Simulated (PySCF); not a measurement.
# Finite-field polarisability of C²⁺ (carbon, charge +2)

[He] 2s2, closed-shell 1S. Calculation: PySCF 2.14, in def2-TZVPPD (6s3p3d1f, 37 functions); no relativity, point nucleus. Frozen: 1s2. Energy changes in a uniform field (μhartree):

```csv
axis,F (au),HF,MP2,CCSD,CCSD(T)
x,0.0067,-100.936,-95.637,-85.952,-85.952
x,0.0134,-403.743,-382.562,-343.849,-343.849
```

Derive α along x at CCSD(T) from the two fields.

With ΔE = −αF²/2 − γF⁴/24, α = −(16 ΔE(F) − ΔE(2F))/(6F²) = 3.829 bohr³.

And the mean polarisability at each level?

HF 4.497, MP2 4.261, CCSD 3.829, CCSD(T) 3.829 bohr³.

Timing: the PySCF run behind this took 0.65 s on one thread of Arm Neoverse V2. The host was shared, so the time is rough. Work shared with other runs, such as the integrals, isn't counted.
